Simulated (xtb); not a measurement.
C2H3ClF2Si, SMILES F[Si@H](Cl)/C=C\F. All values are semi-empirical tight-binding results from xtb (GFN2-xTB unless named), good for trends rather than for accurate numbers. Geometry optimised at GFN2-xTB. The structure was generated by enumeration; whether it is a known compound was not checked. One conformer was computed; it need not be the lowest.

Optimised geometry:

Bond lengths (Å): F1–C2 1.342, C2–C3 1.320, C2–H7 1.082, C3–Si4 1.881, C3–H8 1.080, Si4–F5 1.613, Si4–Cl6 2.002, Si4–H9 1.446. Bond angles (°): F1–C2–C3 122.0, F1–C2–H7 111.2, C3–C2–H7 126.8, C2–C3–Si4 124.8, C2–C3–H8 116.6, Si4–C3–H8 118.6, C3–Si4–F5 104.6, C3–Si4–Cl6 110.6, C3–Si4–H9 115.5, F5–Si4–Cl6 106.9, F5–Si4–H9 105.3, Cl6–Si4–H9 113.0.
Charge 0, spin multiplicity 1.

```
Quantity                                          Value
----------------------------------------  -------------
orbital gap                                     4.65 eV
dipole moment                                    1.79 D
zero-point energy                         29.1 kcal/mol
G − E(el) at 298.15 K (modified RRHO)      8.4 kcal/mol
static polarisability (D4 model)             70.1 bohr³
solvation energy, GFN2-xTB/ALPB(water)    -1.1 kcal/mol
solvation energy, GFN2-xTB/ALPB(benzene)  -3.2 kcal/mol
```

Task: Give the atomic charges and the Wiberg bond orders between heavy atoms. (An estimate is asked for; the answer gives what the named calculation found.)

Result: charges (e) F1 -0.21, C2 0.13, C3 -0.15, Si4 0.58, F5 -0.26, Cl6 -0.19, H7 0.06, H8 0.07, H9 -0.02. Bond orders F1–C2 0.98, C2–C3 1.92, C3–Si4 0.89, Si4–F5 1.08, Si4–Cl6 1.14.
